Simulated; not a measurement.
All-electron atom: the protactinium ion Pa3+ in [Rn] 5f2.

All-electron calculation, Dirac Kohn-Sham, RPBE, spin-unpolarised, spherical densities, point nucleus; open shells fill j = l - 1/2 first. Program: a radial shooting solver on a logarithmic mesh with Libxc functionals.

Energy parts (Ry):
total: -54602.8421
kinetic: 66620.6542
electron-nucleus: -140549.7544
Hartree: 20264.8263
exchange-correlation: -938.5681

Orbitals (lengths in bohr, moments of r in powers of bohr; <r^-3> diverges for s and p1/2):
1s1/2: occ. 2; eigenvalue (Ry) -8292.071; <r> 0.01386; <r^2> 0.0002695
2s1/2: occ. 2; eigenvalue (Ry) -1543.416; <r> 0.05744; <r^2> 0.003980
2p1/2: occ. 2; eigenvalue (Ry) -1487.288; <r> 0.04660; <r^2> 0.002751
2p3/2: occ. 4; eigenvalue (Ry) -1220.680; <r> 0.05670; <r^-3> 33950; <r^2> 0.003918
3s1/2: occ. 2; eigenvalue (Ry) -389.2649; <r> 0.1495; <r^2> 0.02574
3p1/2: occ. 2; eigenvalue (Ry) -363.8728; <r> 0.1406; <r^2> 0.02317
3p3/2: occ. 4; eigenvalue (Ry) -302.6194; <r> 0.1588; <r^-3> 8381; <r^2> 0.02932
3d3/2: occ. 4; eigenvalue (Ry) -262.4629; <r> 0.1370; <r^-3> 1489; <r^2> 0.02203
3d5/2: occ. 6; eigenvalue (Ry) -249.9713; <r> 0.1424; <r^-3> 1153; <r^2> 0.02367
4s1/2: occ. 2; eigenvalue (Ry) -99.62856; <r> 0.3256; <r^2> 0.1198
4p1/2: occ. 2; eigenvalue (Ry) -88.24671; <r> 0.3242; <r^2> 0.1198
4p3/2: occ. 4; eigenvalue (Ry) -72.37082; <r> 0.3605; <r^-3> 2195; <r^2> 0.1476
4d3/2: occ. 4; eigenvalue (Ry) -54.25698; <r> 0.3579; <r^-3> 364.8; <r^2> 0.1476
4d5/2: occ. 6; eigenvalue (Ry) -51.33012; <r> 0.3688; <r^-3> 275.1; <r^2> 0.1565
4f5/2: occ. 6; eigenvalue (Ry) -27.55074; <r> 0.3597; <r^-3> 67.24; <r^2> 0.1518
4f7/2: occ. 8; eigenvalue (Ry) -26.79631; <r> 0.3651; <r^-3> 63.01; <r^2> 0.1563
5s1/2: occ. 2; eigenvalue (Ry) -23.16439; <r> 0.6827; <r^2> 0.5211
5p1/2: occ. 2; eigenvalue (Ry) -18.79958; <r> 0.7119; <r^2> 0.5691
5p3/2: occ. 4; eigenvalue (Ry) -15.11159; <r> 0.7911; <r^-3> 507.9; <r^2> 0.7023
5d3/2: occ. 4; eigenvalue (Ry) -8.74679; <r> 0.8917; <r^-3> 68.95; <r^2> 0.9035
5d5/2: occ. 6; eigenvalue (Ry) -8.20335; <r> 0.9202; <r^-3> 51.28; <r^2> 0.9622
6s1/2: occ. 2; eigenvalue (Ry) -4.95529; <r> 1.506; <r^2> 2.530
6p1/2: occ. 2; eigenvalue (Ry) -3.70039; <r> 1.676; <r^2> 3.146
6p3/2: occ. 4; eigenvalue (Ry) -3.08151; <r> 1.886; <r^-3> 83.15; <r^2> 3.982
5f5/2: occ. 2; eigenvalue (Ry) -1.78912; <r> 1.479; <r^-3> 5.204; <r^2> 2.658
5f7/2: occ. 0; eigenvalue (Ry) -1.73413; <r> 1.515; <r^-3> 4.755; <r^2> 2.791
6d3/2: occ. 0; eigenvalue (Ry) -1.63466; <r> 2.574; <r^-3> 7.186; <r^2> 7.494
6d5/2: occ. 0; eigenvalue (Ry) -1.57851; <r> 2.658; <r^-3> 5.316; <r^2> 7.984
7s1/2: occ. 0; eigenvalue (Ry) -1.57388; <r> 3.370; <r^2> 12.56
7p1/2: occ. 0; eigenvalue (Ry) -1.25572; <r> 3.830; <r^2> 16.23
7p3/2: occ. 0; eigenvalue (Ry) -1.13403; <r> 4.161; <r^-3> 17.40; <r^2> 19.18

The highest occupied level is 5f5/2 at -24.342 eV. For comparison, the ionisation energy in NIST's Atomic Spectra Database is 30.9 eV (semi-empirical). In exact Kohn-Sham theory the highest level is minus the ionisation energy, but local and semilocal functionals leave it too shallow, through self-interaction and a potential that decays too fast; potentials with the right tail come closer. The density falls to 0.001 e/bohr^3 at r = 3.65 bohr. Summed over all electrons, <r^2> = 52.21 bohr^2, which gives a Langevin (diamagnetic) susceptibility term of -41.4 x 10^-6 cm^3/mol.

Beside tabulated values, note that spin-unpolarised runs miss the spin-polarisation part of the exchange energy of open shells.

Cost: the calculation behind this took 0.29 s (wall time) on one thread (processor not recorded).
